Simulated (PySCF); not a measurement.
Question: What does the PBE0-D3(BJ)/def2-SVP structure of CoCp(C2H4)2 (`[CH2]1=[CH2]->[Co+]<-123456(<-[CH2]=[CH2]->2)<-[cH]1[cH]->3[cH]->4[cH-]->5[cH]->61`) look like in three dimensions? (Singlet state.)

Answer: 
```
atom  x, y, z in Å
Co1   -0.005    0.008   -0.049
C2    -1.195    0.266    1.619
C3    -0.134    1.211    1.656
C4     1.076    0.470    1.660
C5     0.761   -0.924    1.680
C6    -0.643   -1.051    1.659
H7    -2.258    0.501    1.574
H8    -0.232    2.295    1.651
H9     2.081    0.890    1.658
H10    1.480   -1.742    1.690
H11   -1.206   -1.982    1.647
C12    1.404    0.745   -1.270
C13    1.454   -0.657   -1.252
H14    0.998    1.270   -2.138
H15    2.130    1.333   -0.700
H16    2.220   -1.172   -0.664
H17    1.089   -1.234   -2.105
C18   -1.398   -0.738   -1.283
C19   -1.421    0.665   -1.306
H20   -0.987   -1.299   -2.126
H21   -2.144   -1.290   -0.704
H22   -2.185    1.216   -0.751
H23   -1.026    1.208   -2.168
```

Any rigid rotation of these coordinates is as good. Atoms count from 1 in this order. The C–C distances run from 1.403 Å (C18–C19) to 1.430 Å (C4–C5), a spread of 0.027 Å. The C–Co distances run from 2.004 Å (Co1–C18) to 2.108 Å (Co1–C5), a spread of 0.104 Å. Co1 (cobalt bonded to 9 C) has angles from 39.1° to 162.2°. Of the pairs four or more bonds apart, H14···H23 is among the closest relative to their van der Waals radii: 2.03 Å, 84 % of the sum of Bondi's values.

Bonds between heavy atoms (Å): Co1–C2 2.065, Co1–C3 2.091, Co1–C4 2.074, Co1–C5 2.108, Co1–C6 2.108, Co1–C12 2.006, Co1–C13 2.004, Co1–C18 2.004, Co1–C19 2.005, C2–C3 1.421, C2–C6 1.429, C3–C4 1.419, C4–C5 1.430, C5–C6 1.410, C12–C13 1.403, C18–C19 1.403.

The calculation used PBE0-D3(BJ)/def2-SVP geometry optimisation, gas phase (PySCF 2.14.0).

Point group: near Cs, missed by 0.17 Å at most; the miss may be what the optimiser left on a soft mode. Not checked by PBE0-D3(BJ)/def2-SVP frequencies. Torsions: Co1–C2–C3–Co1 0°, Co1–C2–C6–Co1 0°, Co1–C3–C4–Co1 0°, Co1–C4–C5–Co1 0°, Co1–C5–C6–Co1 0°.

Timing: the PBE0-D3(BJ)/def2-SVP geometry optimisation behind this (23 atoms in its input) took 5.2 min on 2 threads of Intel Xeon Platinum 8488C, with a peak memory of 1.3 GiB. The host was shared with other jobs.
